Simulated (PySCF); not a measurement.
Bonding in `COC(OC)/C(C)=C(\C)F`

Species: C7H13FO2.
Numbering: `[CH3:1][O:2][CH:3]([O:4][CH3:5])/[C:6]([CH3:7])=[C:8](\[CH3:9])[F:10]` (hydrogens: H11, H12, H13 on C1; H14 on C3; H15, H16, H17 on C5; H18, H19, H20 on C7; H21, H22, H23 on C9)

Geometry (PBE0-D3(BJ)/def2-SVP, Å), atoms numbered from 1 in this order:
```
atom  x, y, z in Å
C1     0.445    0.970   -2.047
O2     0.296   -0.240   -1.370
C3    -0.584   -0.187   -0.275
O4    -0.808   -1.481    0.152
C5    -1.476   -2.288   -0.782
C6    -0.079    0.648    0.882
C7    -0.996    1.708    1.405
C8     1.120    0.404    1.426
C9     2.128   -0.620    1.061
F10    1.529    1.159    2.464
H11   -0.528    1.364   -2.404
H12    1.087    0.788   -2.919
H13    0.917    1.745   -1.415
H14   -1.541    0.266   -0.633
H15   -0.891   -2.410   -1.708
H16   -2.464   -1.864   -1.045
H17   -1.628   -3.270   -0.316
H18   -0.545    2.250    2.245
H19   -1.946    1.266    1.751
H20   -1.251    2.439    0.619
H21    3.073   -0.133    0.772
H22    1.774   -1.243    0.235
H23    2.340   -1.254    1.936
```

Bond orders from the PBE0/pcSseg-1 density (PySCF). One conformer (not necessarily the lowest) at the PBE0-D3(BJ)/def2-SVP geometry, without solvent, vibrations or thermal averaging.

**Question.** Where do the orders between heavy atoms depart from those drawn in the SMILES?

**Answer.** The largest departure is 0.254, at C6–C8 (drawn double, 1.746).

**Question.** Set the Mayer orders of the bonds between heavy atoms beside their lengths.

**Answer.** 
```
  bond  drawn as  length (Å)  Mayer order
 C1–O2    single       1.395        0.938
 O2–C3    single       1.406        0.895
 C3–O4    single       1.381        0.977
 O4–C5    single       1.404        0.922
 C3–C6    single       1.514        0.984
 C6–C7    single       1.496        1.086
 C6–C8    double       1.339        1.746
 C8–C9    single       1.482        1.099
C8–F10    single       1.346        0.903
```

By pair of heavy elements: C–O: lowest O2–C3 (0.895, 1.406 Å), highest C3–O4 (0.977, 1.381 Å). C–C: lowest C3–C6 (0.984, 1.514 Å), highest C6–C8 (1.746, 1.339 Å).

**Question.** And the bonds to hydrogen?

**Answer.** C–H: 0.93 to 0.97 (13 bonds).

**Question.** Sum the orders of all bonds at each heavy atom with more than one neighbour and set the sums beside the valence in the SMILES.

**Answer.** C1 3.819 (drawn 4), O2 1.833 (drawn 2), C3 3.790 (drawn 4), O4 1.899 (drawn 2), C5 3.809 (drawn 4), C6 3.816 (drawn 4), C7 3.935 (drawn 4), C8 3.748 (drawn 4), C9 3.903 (drawn 4). Orders between atoms that aren't bonded are not in these sums.

Mayer orders depend on the basis set.

Cost: the PBE0/pcSseg-1 NMR shielding run behind this (23 atoms in its input) took 59 s on one thread of Arm Neoverse V2, with a peak memory of 1.2 GiB. The host was shared with other jobs, which can slow a run.
